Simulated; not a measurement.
Isoelectronic series with 10 electrons, each ion in its NIST ground configuration. All-electron calculation, Dirac Kohn-Sham, BLYP, spin-unpolarised, spherical densities, point nucleus. Program: a radial shooting solver on a logarithmic mesh with Libxc functionals. Total energies (hartree) and mean radii <r> (bohr):

ion	configuration	E (hartree)	2p3/2	2p1/2
P5+	[Ne]	-335.61874	0.4792	0.4771
V13+	[Ne]	-877.63431	0.2692	0.2665
Ga21+	[Ne]	-1684.62471	0.1874	0.1841
Ag37+	[Ne]	-4128.89989	0.1163	0.1115
Cs45+	[Ne]	-5792.8096	0.09755	0.09198
Eu53+	[Ne]	-7776.7171	0.08386	0.07747
Lu61+	[Ne]	-10107.7545	0.07341	0.06615
Au69+	[Ne]	-12822.4601	0.06515	0.05697
Fr77+	[Ne]	-15971.1666	0.05845	0.04928
Am85+	[Ne]	-19625.7154	0.05290	0.04265
Lr93+	[Ne]	-23894.1920	0.04821	0.03676

Cost: 11 timed runs behind this took 0.06 s of wall time each, on one thread (processor not recorded).
